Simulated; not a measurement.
The numbers below are computed, except where a source is named.
Species: Es2+. Configuration: [Rn] 5f11. Level of theory: Dirac Kohn-Sham, PBE, spin-unpolarised, spherical densities, point nucleus; open shells are shared between the two j in proportion to 2j + 1 (a radial shooting solver on a logarithmic mesh with Libxc functionals).

Spin-orbit splittings of the eigenvalues, e(l+1/2) - e(l-1/2), with zeta = 2 splitting/(2l+1) and mean radii in bohr:

shell	occ.	splitting (eV)	zeta (eV)	<r> j=l-1/2	<r> j=l+1/2
2p	6	5558	3705	0.04023	0.05148
3p	6	1305	870.3	0.1228	0.1430
3d	10	252.3	100.9	0.1227	0.1285
4p	6	352.7	235.2	0.2808	0.3193
4d	10	62.85	25.14	0.3133	0.3243
4f	14	17.34	4.955	0.3076	0.3129
5p	6	90.44	60.30	0.5964	0.6776
5d	10	13.38	5.351	0.7429	0.7709
5f	11	1.793	0.5124	1.126	1.169
6p	6	13.86	9.238	1.427	1.699
6d	0	0.7726	0.3090	2.595	2.733

Cost: the calculation behind this needed 0.23 s (wall time) on one thread (processor not recorded).
